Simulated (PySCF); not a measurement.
Correlation energy of P (phosphorus, neutral)

[Ne] 3s2 3p2 3d1, one real determinant (an excited configuration). Computed with PySCF 2.14 in dyall-acv3z (19s12p6d4f, 113 functions), with the spin-free X2C one-electron Hamiltonian (Gaussian nucleus). Frozen: [Ne]; 5 electrons correlated; the 26 highest virtual orbitals of each spin left out.

| level | correlation energy (mhartree) |
| --- | --- |
| CCSD | -95.67 |
| (T) | -23.72 |
| CCSD(T) | -119.39 |

Diagnostics: T1 = 0.018, D1 = 0.0376, largest double amplitude 0.441.

**Question.** Is a single reference adequate?

**Answer.** Not fully. The real determinant used has ⟨L²⟩ near 8 against 12 for a pure F term, so it mixes terms. The outer electron is Rydberg-like, and this basis confines it to a smaller radius and binds it less than a complete one would. A double-excitation amplitude exceeds 0.15, a sign of near-degeneracy.

The reference is one real determinant that mixes LS terms of this configuration.

The PySCF run behind this took 42 s of wall time on one thread of Arm Neoverse V1. The host was shared with other jobs, which can slow a run. Work shared with other runs, such as the integrals, isn't counted.
